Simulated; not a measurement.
C18H28N, a doped nanocrystal cut from the lattice of diamond (N on an inner site). Total charge 0; doublet. Geometry PBE-D4/def2-SVP; atoms count from 1.

```xyz
47

C     1.430   -0.509    0.317
C    -1.711   -2.379    0.675
C     2.458    0.959   -1.442
C    -0.697   -0.882   -1.067
C     2.232    1.792    0.921
C    -0.919   -0.066    1.247
C     0.186    1.457   -0.496
C    -2.980   -0.371   -0.155
C     2.301   -0.483   -0.940
C     2.076    0.346    1.408
C     3.108    1.823   -0.345
C    -0.823   -2.325   -0.575
C    -1.046   -1.506    1.747
N     0.000    0.000    0.000
C    -3.108   -1.823    0.344
C     1.053    1.490   -1.755
C    -2.084   -0.330   -1.400
C     0.828    2.318    0.593
C    -2.307    0.489    0.923
H     1.317   -1.562    0.678
H    -1.789   -3.433    1.039
H     3.084    0.972   -2.367
H    -0.047   -0.848   -1.978
H     2.692    2.416    1.726
H    -0.432    0.566    2.031
H    -0.837    1.843   -0.730
H    -3.987    0.045   -0.399
H     3.289   -0.915   -0.654
H     1.892   -1.141   -1.742
H     3.070   -0.110    1.626
H     1.498    0.308    2.362
H     4.128    1.441   -0.112
H     3.223    2.872   -0.704
H     0.174   -2.783   -0.374
H    -1.273   -2.911   -1.410
H    -0.058   -1.929    2.048
H    -1.666   -1.470    2.673
H    -3.595   -2.453   -0.435
H    -3.757   -1.858    1.250
H     0.590    0.917   -2.593
H     1.095    2.553   -2.088
H    -2.499   -0.973   -2.211
H    -2.030    0.703   -1.817
H     0.196    2.365    1.511
H     0.876    3.358    0.193
H    -2.891    0.467    1.872
H    -2.263    1.558    0.607
```

Single mean-field runs in def2-TZVP are fitted with def2-universal-jkfit.

(1) Estimate the Mulliken populations of the heavy atoms from the PBE0/def2-TZVP orbitals of the program.

(2) Where does the spin sit?

(3) And the Mayer bond orders between bonded heavy atoms (over 0.3)?

Results:

(1) 
```csv
atom,charge (e),spin (α − β)
C1,-0.09,0.05
C2,0.06,0.06
C3,0.06,0.06
C4,-0.09,0.05
C5,0.06,0.06
C6,-0.09,0.05
C7,-0.09,0.05
C8,0.06,0.06
C9,-0.14,-0.20
C10,-0.14,-0.20
C11,-0.20,-0.08
C12,-0.14,-0.20
C13,-0.14,-0.20
N14,0.24,-0.02
C15,-0.20,-0.08
C16,-0.14,-0.20
C17,-0.14,-0.20
C18,-0.14,-0.20
C19,-0.14,-0.20
```
Mulliken values and Mayer orders depend strongly on the basis.

(2) Summed by element: C -1.31, N -0.02, H 2.33, of 1 unpaired in all. Largest on single atoms: C13 -0.20, C12 -0.20, C18 -0.20.

(3) C1–C9 1.00 (1.53 Å); C1–C10 1.00 (1.53 Å); C1–N14 0.86 (1.55 Å); C2–C12 1.00 (1.53 Å); C2–C13 1.00 (1.53 Å); C2–C15 1.01 (1.54 Å); C3–C9 1.00 (1.53 Å); C3–C11 1.01 (1.54 Å); C3–C16 1.00 (1.53 Å); C4–C12 1.00 (1.53 Å); C4–N14 0.86 (1.55 Å); C4–C17 1.00 (1.53 Å); C5–C10 1.00 (1.53 Å); C5–C11 1.01 (1.54 Å); C5–C18 1.00 (1.53 Å); C6–C13 1.00 (1.53 Å); C6–N14 0.86 (1.55 Å); C6–C19 1.00 (1.53 Å); C7–N14 0.86 (1.55 Å); C7–C16 1.00 (1.53 Å); C7–C18 1.00 (1.53 Å); C8–C15 1.01 (1.54 Å); C8–C17 1.00 (1.53 Å); C8–C19 1.00 (1.53 Å).
